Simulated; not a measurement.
Input (CCSD(T)/6-31G):

Input:
```yaml
crystal:
  periodic: [false, false, false]
  atoms:
    - {symbol: C, position_ang: [-2.26223709, -0.10724821, -0.05405423]}
    - {symbol: C, position_ang: [-0.77427014, -0.15619781, 0.09161600]}
    - {symbol: C, position_ang: [-0.02846144, -0.97415679, 0.89580600]}
    - {symbol: C, position_ang: [1.38504663, -0.75285681, 0.78739689]}
    - {symbol: C, position_ang: [1.82344582, 0.23121678, -0.08984316]}
    - {symbol: S, position_ang: [0.34607524, 0.86923333, -0.77764906]}
    - {symbol: H, position_ang: [-2.67690430, 0.87302419, 0.21154013]}
    - {symbol: H, position_ang: [-2.73589117, -0.84876885, 0.59727969]}
    - {symbol: H, position_ang: [-2.58962956, -0.31703641, -1.07983506]}
    - {symbol: H, position_ang: [-0.48139608, -1.71704952, 1.54980464]}
    - {symbol: H, position_ang: [2.08547466, -1.34244566, 1.37806655]}
basis:
  gaussian:
    orbitals: 6-31G
total_charge: -1
magnetization: {spin_polarized: false}
correlation: {method: ccsd_t, electrons: outside_noble_gas}
```

Output:

```
WARN dft: RAYON_NUM_THREADS=4 ignored (pool sized by the plan → 4); use --threads N
Functional definition: HF
integrals: 0.06 GiB planned
935 factors; integrals over basis functions are off by at most 2.4e-4 eV
mean field: 0.27 GiB planned
mean field evaluation 1: about -16039.5450 eV, gradient 2.8e1 eV
mean field evaluation 2: about -16039.5547 eV, gradient 2.8e1 eV
mean field evaluation 4: about -16042.5356 eV, gradient 4.3e0 eV
mean field evaluation 8: about -16042.6351 eV, gradient 5.3e-2 eV
mean field evaluation 16: about -16042.5266 eV, gradient 4.3e0 eV
mean field -16042.63484164 eV, -589.5559563419 hartree, gradient 2.3e-6 eV, S^2 0.000000; 0 other end points of the search recorded, 0 dependent functions left out; unrestricted orbitals would lower it
10 core orbitals not correlated
reference -16042.63484164 eV, -589.5559563419 hartree; 16, 16 occupied and 42, 42 virtual orbitals, 935 factors
second order -13.62522676 eV of doubles, -0.00000000 eV of singles
coupled cluster: 0.17 GiB planned
cycle   1  -14.07058247 eV  change   -4.5e-1 eV  update   1.2e-1
cycle   2  -14.59453797 eV  change   -5.2e-1 eV  update   3.9e-2
cycle   3  -14.75008960 eV  change   -1.6e-1 eV  update   2.1e-2
cycle   4  -14.75865577 eV  change   -8.6e-3 eV  update   6.3e-3
cycle   5  -14.75860525 eV  change    5.1e-5 eV  update   2.9e-3
cycle   6  -14.75752330 eV  change    1.1e-3 eV  update   1.0e-3
cycle   7  -14.75698504 eV  change    5.4e-4 eV  update   4.1e-4
cycle   8  -14.75705894 eV  change   -7.4e-5 eV  update   1.7e-4
cycle   9  -14.75711810 eV  change   -5.9e-5 eV  update   6.0e-5
cycle  10  -14.75710054 eV  change    1.8e-5 eV  update   2.5e-5
coupled cluster: 0.17 GiB planned
perturbative correction -0.56814375 eV, -0.0208788976 hartree
Total energy: -16057.96008592 eV, -590.1191486815 hartree
```
